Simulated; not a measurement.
As I, configuration [Ar] 3d9.5 4s2 4p3 5s0.5 (fractional occupations, a model configuration). Method: Dirac Kohn-Sham, PBE, spin-unpolarised, spherical densities, point nucleus; open shells are shared between the two j in proportion to 2j + 1; computed with a radial shooting solver on a logarithmic mesh with Libxc functionals.

Spin-orbit splittings of the eigenvalues, e(l+1/2) - e(l-1/2), with zeta = 2 splitting/(2l+1) and mean radii in bohr:

| shell | occ. | splitting (eV) | zeta (eV) | <r> j=l-1/2 | <r> j=l+1/2 |
|---|---|---|---|---|---|
| 2p | 6 | 36.56 | 24.37 | 0.1747 | 0.1784 |
| 3p | 6 | 5.080 | 3.387 | 0.6066 | 0.6170 |
| 3d | 9.5 | 0.7510 | 0.3004 | 0.6616 | 0.6660 |
| 4p | 3 | 0.3339 | 0.2226 | 2.317 | 2.361 |

Cost: the calculation behind this took 0.13 s (wall time) on one thread (processor not recorded).
